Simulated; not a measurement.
Two structures of CH₁₆O₂Si₄, closed shell, reached by relaxing down either side of one saddle point (PBE0-D4/def2-TZVP). Energies are electronic, without zero-point energy. Basis: def2-TZVPP and def2-QZVPP; cores frozen in the correlated methods. Extrapolation: Hartree–Fock as exp(−7.88 √X), correlation as X^−2.97. First:

```
atom    x (Å)    y (Å)    z (Å)
 Si1  -0.5740  -0.5546  -0.4277
 Si2  -0.5714  -0.0717   1.8655
 Si3   1.1971  -2.0134  -0.9024
 Si4  -2.5883  -1.6771  -0.8276
  C5  -0.4956   1.0193  -1.4659
  H6   2.1498   1.5411   0.5734
  O7   2.4062   0.7557   0.0611
  H8   1.0987   3.7145   0.9040
  O9   1.3387   2.9631   1.4520
 H10   0.7591  -0.2297   2.5109
 H11  -1.5493  -0.9094   2.6136
 H12  -0.9936   1.3518   2.0852
 H13   0.6710  -3.3545  -1.2912
 H14   2.0745  -2.2154   0.2821
 H15   2.0089  -1.4975  -2.0359
 H16  -2.7215  -2.0503  -2.2645
 H17  -3.7634  -0.8329  -0.4664
 H18  -2.6495  -2.9231  -0.0147
 H19   0.4786   1.4940  -1.3441
 H20  -0.6292   0.7776  -2.5227
 H21  -1.2827   1.7183  -1.1743
 H22   3.1221   0.3487   0.5527
 H23   0.5140   2.6459   1.8369
```

Second:

Si1  (-0.794, -0.015, -1.073)
Si2  (0.674, 0.517, 3.692)
Si3  (0.767, -1.701, -0.592)
Si4  (-2.820, -1.029, -1.662)
C5  (-0.201, 1.188, -2.382)
H6  (2.004, 1.170, 0.743)
O7  (2.278, 1.045, -0.178)
H8  (-1.092, 0.739, 0.194)
O9  (0.749, 1.209, 2.191)
H10  (2.006, 0.742, 4.300)
H11  (0.393, -0.940, 3.599)
H12  (-0.381, 1.154, 4.523)
H13  (0.120, -3.035, -0.758)
H14  (1.262, -1.631, 0.809)
H15  (1.917, -1.646, -1.532)
H16  (-2.634, -1.862, -2.884)
H17  (-3.882, -0.023, -1.946)
H18  (-3.295, -1.915, -0.564)
H19  (0.739, 1.636, -2.057)
H20  (-0.030, 0.665, -3.326)
H21  (-0.939, 1.974, -2.555)
H22  (3.164, 0.681, -0.143)
H23  (-0.004, 1.076, 1.603)
(Å)

(1) Which bonds change from the first to the second?

(2) Give the saddle point's structure and its height above each. (Judge from chemistry; the value comes from the calculation.)

The search had been set up for a ligand exchange through a proton shuttle (forming Si1–O7, H6–O9, Si2–H8, breaking Si1–Si2, H6–O7, H8–O9); from that guess it ended on this step instead.

No T1 diagnostic of these runs exceeds 0.014.

Results:

(1) CH₁₂Si₄ ([CH3][Si]([SiH3])([SiH3])[SiH3]) + H₂O + H₂O → CH₁₀Si₃ ([CH3][SiH]([SiH3])[SiH3]) + SiH₄O ([OH][SiH3]) + H₂O; bonds formed: Si1–H8, Si2–O9; bonds broken: Si1–Si2, H8–O9.

(2) The calculation gives: 2.105 eV above the first and 2.817 eV above the second (CCSD(T) at an estimated basis limit (MP2 extrapolated from triple and quadruple zeta, plus CCSD(T) − MP2 in triple zeta)).
```xyz
23
angstrom
Si -0.4281 -0.1601 -0.5575
Si -0.2559 0.1441 2.0044
Si 1.1700 -1.8726 -0.6204
Si -2.6042 -1.0242 -0.5806
C -0.1496 1.0497 -1.9849
H 2.1829 1.5974 0.6595
O 2.6421 1.0665 -0.0047
H -0.0649 1.1930 0.5945
O 0.4157 1.9189 1.5365
H 1.0030 -0.1660 2.7215
H -0.7926 -1.2519 1.7499
H -1.3668 0.7257 2.8042
H 0.5247 -3.1821 -0.9198
H 1.8830 -2.0055 0.6775
H 2.1586 -1.5872 -1.6944
H -3.1091 -1.0661 -1.9835
H -3.5352 -0.1709 0.2104
H -2.6443 -2.4031 -0.0273
H 0.8672 1.4443 -1.9353
H -0.2772 0.5347 -2.9403
H -0.8580 1.8808 -1.9521
H 3.4031 0.6909 0.4420
H -0.1645 2.6440 1.8002
```

Labels in which every atom is bracketed show which atoms are joined, not bond orders.

For scale, one of the runs: CCSD(T)/def2-TZVPP, 485 basis functions, launched by `dft run in.yaml --threads 4 --pin off --events-out ev --progress --plain --max-ram 66560MiB --backend cuda --devices 0, --max-vram 37GiB`. Time: 7.5 min of wall clock on 4 CPU threads of an AMD EPYC 7R13 and a share of one NVIDIA H100; the host was shared. Peak host memory: 2.2 GiB.
